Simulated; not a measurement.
Fl XVII, configuration [Hg] 5f14 6p(1/2: 1, 3/2: 3) (not the ground configuration). Method: Dirac Kohn-Sham, PBE, spin-unpolarised, spherical densities, finite nucleus; Fermi nuclear charge, rms radius 6.1 fm (estimated from 0.836 A^(1/3) + 0.57 fm); computed with a radial shooting solver on a logarithmic mesh with Libxc functionals. Some entries of the table are withheld. Estimate them.

| orbital | occ. | eigenvalue (eV) | r(max) (bohr) |
|---|---|---|---|
| 1s1/2 | 2 | -201218.2 | 0.005021 |
| 2s1/2 | 2 | -41480.46 | 0.03342 |
| 2p1/2 | 2 | (1) | (2) |
| 2p3/2 | 4 | (3) | (4) |
| 3s1/2 | 2 | -11373.00 | 0.09661 |
| 3p1/2 | 2 | -10885.19 | 0.08752 |
| 3p3/2 | 4 | -7971.237 | 0.1115 |
| 3d3/2 | 4 | (5) | 0.08410 |
| 3d5/2 | 6 | (6) | 0.08988 |
| 4s1/2 | 2 | -3483.261 | 0.2142 |
| 4p1/2 | 2 | -3239.178 | 0.2081 |
| 4p3/2 | 4 | -2403.720 | 0.2517 |
| 4d3/2 | 4 | -2019.809 | 0.2376 |
| 4d5/2 | 6 | -1887.540 | 0.2487 |
| 4f5/2 | 6 | (7) | 0.2027 |
| 4f7/2 | 8 | (8) | 0.2073 |
| 5s1/2 | 2 | -1129.281 | (9) |
| 5p1/2 | 2 | -1018.233 | 0.4282 |
| 5p3/2 | 4 | -774.7698 | 0.5091 |
| 5d3/2 | 4 | -611.4218 | 0.5240 |
| 5d5/2 | 6 | -577.0512 | 0.5461 |
| 6s1/2 | 2 | -433.4777 | 0.8247 |
| 6p1/2 | 1 | -389.8334 | (10) |
| 5f5/2 | 6 | -381.6039 | 0.5785 |
| 5f7/2 | 8 | -373.7685 | 0.5899 |
| 6p3/2 | 3 | -325.6712 | (11) |

Answer. 
(1) 2p1/2 eigenvalue (eV): -40529.86
(2) 2p1/2 r(max) (bohr): 0.02144
(3) 2p3/2 eigenvalue (eV): -28515.65
(4) 2p3/2 r(max) (bohr): 0.03384
(5) 3d3/2 eigenvalue (eV): -7185.282
(6) 3d5/2 eigenvalue (eV): -6699.174
(7) 4f5/2 eigenvalue (eV): -1384.371
(8) 4f7/2 eigenvalue (eV): -1345.204
(9) 5s1/2 r(max) (bohr): 0.4255
(10) 6p1/2 r(max) (bohr): 0.8558
(11) 6p3/2 r(max) (bohr): 1.012

Timing: the run behind this took 0.15 s of wall time on one thread (processor not recorded).
